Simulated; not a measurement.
Species: Fl. Configuration: [Rn] 5f14 6d10 7s1 7p3 (a chosen configuration; the ground configuration is not known).

Method: scalar-relativistic Kohn-Sham, TASK exchange with Perdew-Wang LDA correlation, spin-polarised, spherical densities, finite nucleus; open shells are filled with parallel spins first (spin-orbit coupling, left out, can overturn this in heavy ions); meta-GGA in the generalised Kohn-Sham scheme; Fermi nuclear charge, rms radius 6.1 fm (estimated from 0.836 A^(1/3) + 0.57 fm); computed with a radial shooting solver on a logarithmic mesh with Libxc functionals.

Energy parts (eV):
part                       energy
total                 -1339773.33
kinetic                1802781.37
electron-nucleus      -3597004.05
Hartree                 473504.24
exchange-correlation    -19054.89

Orbitals (lengths in bohr, moments of r in powers of bohr; <r^-3> diverges for s and p1/2; r(max) is where P^2 peaks):
orbital	occ.	eigenvalue (eV)	<r^-3>	r(max)
1s up	1	-202070.6	-	0.005008
1s down	1	-202070.6	-	0.005008
2s up	1	-41571.85	-	0.03307
2s down	1	-41571.84	-	0.03307
2p up	3	-30812.53	126700	0.03107
2p down	3	-30812.51	126700	0.03107
3s up	1	-11218.90	-	0.09616
3s down	1	-11218.87	-	0.09616
3p up	3	-8352.071	33670	0.1054
3p down	3	-8352.041	33670	0.1054
3d up	5	-6673.151	2865	0.08760
3d down	5	-6673.129	2865	0.08760
4s up	1	-3248.673	-	0.2134
4s down	1	-3248.626	-	0.2134
4p up	3	-2319.519	9884	0.2407
4p down	3	-2319.462	9884	0.2406
4d up	5	-1679.320	795.7	0.2436
4d down	5	-1679.263	795.8	0.2436
4f up	7	-1093.386	186.2	0.2049
4f down	7	-1093.336	186.2	0.2049
5s up	1	-865.4628	-	0.4249
5s down	1	-865.3756	-	0.4249
5p up	3	-554.4905	2859	0.4894
5p down	3	-554.4049	2860	0.4894
5d up	5	-318.5135	205.1	0.5375
5d down	5	-318.4032	205.1	0.5374
5f up	7	-102.5616	36.03	0.5880
5f down	7	-102.4354	36.04	0.5879
6s up	1	-169.8312	-	0.8359
6s down	1	-169.6934	-	0.8362
6p up	3	-82.8960	607.3	1.017
6p down	3	-82.8295	608.0	1.017
6d up	5	-20.1327	26.97	1.292
6d down	5	-19.0871	29.01	1.281
7s up	1	-19.1972	-	1.890
7p up	3	-5.1996	55.64	2.724

The highest occupied level is 7p up at -5.200 eV. The density falls to 0.001 e/bohr^3 at r = 4.91 bohr. The spin density at the nucleus is 2907 e/bohr^3 (1s -8, 2s 6, 3s 1, 4s -2, 5s 5, 6s 28, 7s 2877). Summed over all electrons, <r^2> = 93.41 bohr^2, which gives a Langevin (diamagnetic) susceptibility term of -74 x 10^-6 cm^3/mol. Spin moment in Bohr magnetons: 4.

Empty levels of this run are not shown, since the potential may be unsettled where no density lies.

Time and hardware: the run behind this took 0.49 s of wall time on one thread (processor not recorded).
